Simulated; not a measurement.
The gradient vanishes at this geometry of B2H2.

```xyz
4

B     -0.7055    -0.0021    -0.2652
B      0.7055     0.0021     0.2650
H     -1.7999    -0.0053    -0.6765
H      1.7999     0.0052     0.6766
```
Charge 0, spin multiplicity 3.

Task: Minimum or saddle, according to Hartree-Fock/6-31G, unrestricted?

Result: Minimum. Harmonic wavenumbers (cm⁻¹): 614, 614, 677, 677, 1354, 2895 (the lowest ones). No other multiplicity that converged ends lower. At this point <S²> = 2.01.
